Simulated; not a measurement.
Results of a calculation; reference values are marked as such.
Charge is removed step by step from the 4f7/2 level of the einsteinium ion Es+, starting from [Xe] 4f(5/2: 6, 7/2: 8) 5d10 5f11 6s2 6p6 7s1. Level of theory: Dirac Kohn-Sham, PBEsol, spin-unpolarised, spherical densities, point nucleus; open shells fill j = l - 1/2 first (a radial shooting solver on a logarithmic mesh with Libxc functionals).

removed (e),E - E(0) (eV),eigenvalue (eV),E minus straight line (eV)
0,0.000,-536.37,0.000
0.25,135.23,-545.48,-3.511
0.5,272.76,-554.82,-4.716
0.75,412.65,-564.35,-3.562
1,554.95,-574.08,0.000

Removing the whole electron costs 554.95 eV by Delta-SCF, against 536.37 eV from minus the eigenvalue at the starting occupation. Slater's transition state (half an electron removed) gives 554.82 eV. Integrating minus the eigenvalue over the occupation (Janak's theorem) gives 554.95 eV. The mean slope of the eigenvalue, de/dn, is 37.7 eV per electron.

Timing: 5 timed runs behind this needed 0.19 to 0.2 s of wall time each (median 0.19 s), on one thread (processor not recorded).
